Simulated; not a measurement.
All-electron atom: Ga in [Ar] 3d8 4s2 4p1 5p2 (not the ground configuration).

Calculated with a radial shooting solver on a logarithmic mesh with Libxc functionals: Dirac Kohn-Sham, PBE, spin-unpolarised, spherical densities, point nucleus; open shells fill j = l - 1/2 first.

Energy parts (eV):
part                       energy
total                  -52835.236
kinetic                 53891.991
electron-nucleus      -126646.268
Hartree                 21939.275
exchange-correlation    -2020.234

Orbitals (lengths in bohr, moments of r in powers of bohr; r(max) is where P^2 peaks; r(90%) holds 90 % of the orbital's charge):
| orbital | occ. | eigenvalue (eV) | <r> | <r^2> | r(max) | r(90%) |
|---|---|---|---|---|---|---|
| 1s1/2 | 2 | -10260.05 | 0.04860 | 0.003179 | 0.03178 | 0.0869 |
| 2s1/2 | 2 | -1296.848 | 0.2176 | 0.05591 | 0.1825 | 0.337 |
| 2p1/2 | 2 | -1151.807 | 0.1883 | 0.04357 | 0.1445 | 0.308 |
| 2p3/2 | 4 | -1124.174 | 0.1918 | 0.04508 | 0.1474 | 0.313 |
| 3s1/2 | 2 | -179.2996 | 0.6424 | 0.4754 | 0.5615 | 0.958 |
| 3p1/2 | 2 | -132.1421 | 0.6572 | 0.5071 | 0.5569 | 1.01 |
| 3p3/2 | 4 | -128.3570 | 0.6670 | 0.5222 | 0.5648 | 1.02 |
| 3d3/2 | 4 | -48.8690 | 0.7241 | 0.6579 | 0.5171 | 1.21 |
| 3d5/2 | 4 | -48.3360 | 0.7282 | 0.6653 | 0.5197 | 1.21 |
| 4s1/2 | 2 | -22.5938 | 1.912 | 4.154 | 1.662 | 2.81 |
| 4p1/2 | 1 | -13.1513 | 2.256 | 5.861 | 1.908 | 3.38 |
| 4p3/2 | 0 | -12.8314 | 2.286 | 6.017 | 1.933 | 3.43 |
| 5p1/2 | 2 | -1.9849 | 6.698 | 50.33 | 6.043 | 9.64 |
| 5p3/2 | 0 | -1.9497 | 6.754 | 51.16 | 6.098 | 9.72 |

The highest occupied level is 5p1/2 at -1.985 eV. The configuration is held as typed, so some empty levels lie below it. Summed over all electrons, <r^2> = 124.6 bohr^2, which gives a Langevin (diamagnetic) susceptibility term of -98.7 x 10^-6 cm^3/mol. The density falls to 0.001 e/bohr^3 at r = 5.62 bohr.

Time and hardware: the run behind this took 0.14 s of wall time on one thread (processor not recorded).
